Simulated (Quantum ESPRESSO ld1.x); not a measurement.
Species: neutral plutonium. Configuration: [Hg] 5f6 6p5.5 7s2 7p0.5 (fractional occupations, a model configuration).

Method: scalar-relativistic Kohn-Sham, LDA (Slater exchange, VWN5 correlation), spin-polarised, spherical densities, point nucleus; open shells are filled with parallel spins first; computed with ld1.x of Quantum ESPRESSO 7.5.

Energy parts (eV):
total: -804266.9
kinetic: 956060.8
electron-nucleus: -2045794.6
Hartree: 298434.8
exchange-correlation: -12967.8

Orbitals (lengths in bohr, moments of r in powers of bohr; r(max) is where P^2 peaks; r(90%) holds 90 % of the orbital's charge):
orbital,occ.,eigenvalue (eV),r(max),r(90%),<r^2>
1s up,1,-122322,0.0078,0.0245,0.0002458
1s down,1,-122322,0.0078,0.0245,0.0002458
2s up,1,-23061.5,0.047,0.0867,0.003664
2s down,1,-23061.4,0.047,0.0867,0.003664
2p up,3,-19001.9,0.040,0.0851,0.003318
2p down,3,-19001.8,0.040,0.0851,0.003318
3s up,1,-5862.99,0.132,0.210,0.02348
3s down,1,-5862.42,0.132,0.210,0.02348
3p up,3,-4742.98,0.135,0.221,0.02542
3p down,3,-4742.39,0.135,0.221,0.02542
3d up,5,-3806.51,0.111,0.208,0.02120
3d down,5,-3806.03,0.111,0.208,0.02119
4s up,1,-1512.18,0.294,0.442,0.1079
4s down,1,-1511.74,0.294,0.442,0.1079
4p up,3,-1146.85,0.316,0.483,0.1269
4p down,3,-1146.44,0.316,0.482,0.1268
4d up,5,-791.629,0.319,0.512,0.1380
4d down,5,-791.179,0.319,0.512,0.1379
4f up,7,-418.913,0.276,0.526,0.1355
4f down,7,-418.291,0.276,0.526,0.1354
5s up,1,-340.286,0.609,0.902,0.4567
5s down,1,-338.321,0.609,0.900,0.4548
5p up,3,-226.023,0.676,1.03,0.5847
5p down,3,-223.529,0.676,1.02,0.5816
5d up,5,-109.346,0.762,1.23,0.8112
5d down,5,-106.313,0.762,1.23,0.8061
5f up,6,-5.5133,0.993,2.24,2.367
5f down,0,-2.3888,0.993,2.46,2.825
6s up,1,-52.8365,1.29,2.00,2.215
6s down,1,-49.5077,1.29,2.02,2.251
6p up,3,-25.7031,1.55,2.53,3.459
6p down,2.5,-23.0345,1.57,2.60,3.607
7s up,1,-5.2264,3.30,5.63,16.69
7s down,1,-4.5786,3.40,5.86,18.05
7p up,0.5,-1.7029,4.76,8.51,37.22
7p down,0,-1.3629,5.00,9.07,41.90

The highest occupied level is 7p up at -1.703 eV. The configuration is held as typed, so some empty levels lie below it. Summed over all electrons, <r^2> = 108.6 bohr^2, which gives a Langevin (diamagnetic) susceptibility term of -86 x 10^-6 cm^3/mol. Spin moment in Bohr magnetons: 7. The density falls to 0.001 e/bohr^3 at r = 5.38 bohr.

The calculation behind this took 1.3 s on one thread (processor not recorded).
